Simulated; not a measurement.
Hs+, 107 electrons, occupied as [Rn] 5f14 6d(up 4, down 1) 7s2 (spins set by hand, not the high-spin state). All-electron calculation, scalar-relativistic Kohn-Sham, BLYP, spin-polarised, spherical densities, point nucleus. Program: a radial shooting solver on a logarithmic mesh with Libxc functionals.

Normalised radial functions P(r) = r R(r), r in bohr:

```
   r/bohr * 5f up, o 7s up (the largest magnitude, 1.23, reaches the edge; | marks zero, & curves that meet)
 0.000542                             *o
 0.000636                             *o
0.0007404                             *o
0.0008689                             *o
 0.001012                             *o
 0.001187                             *o
 0.001382                             *o
 0.001622                             *o
 0.001888                             *o
 0.002216                             *o
 0.002579                             *o
 0.003027                             *o
 0.003524                             *o
 0.004102                             *o
 0.004814                             *o
 0.005604                             *o
 0.006576                             *o
 0.007656                             *o
 0.008984                             &
  0.01046                             &
  0.01227                             &
  0.01429                            o*
  0.01677                            o*
  0.01952                           o *
  0.02291                           o *
  0.02667                           o *
  0.03105                           o *
  0.03643                            o|*
  0.04241                            o|*
  0.04977                             o *
  0.05794                             |o *
    0.068                             | o *
  0.07916                             |  o  *
   0.0929                             |  o    *
   0.1081                             | o       *
   0.1269                             o           *
   0.1477                           o |             *
    0.172                         o   |              *
   0.2018                         o   |              *
    0.235                           o |           *
   0.2757                             |o     *
    0.321                             *  o
   0.3767                     *       |    o
   0.4386             *               |    o
   0.5146      *                      | o
   0.5991   *                      o  |
   0.7031  *                   o      |
   0.8185    *                o       |
   0.9605        *             o      |
    1.118             *            o  |
    1.302                 *           |  o
    1.528                     *       |        o
    1.778                        *    |            o
    2.087                          *  |               o
     2.43                            *|               o
    2.851                            *|             o
    3.319                             *          o
    3.895                             *       o
    4.535                             *    o
    5.321                             * o
    6.195                             *o
     7.27                             &
    8.463                             &
```

5f up: eigenvalue -52.619 eV, 1 radial node at r = 0.321 bohr, <r> = 0.803 bohr, 90 % of the charge inside 1.23 bohr. 7s up: eigenvalue -16.171 eV, 6 radial nodes at r = 0.0110, 0.0477, 0.124, 0.268, 0.549, 1.21 bohr, <r> = 2.58 bohr, 90 % of the charge inside 3.72 bohr.

Run time: the calculation behind this took 0.34 s (wall time) on one thread (processor not recorded).
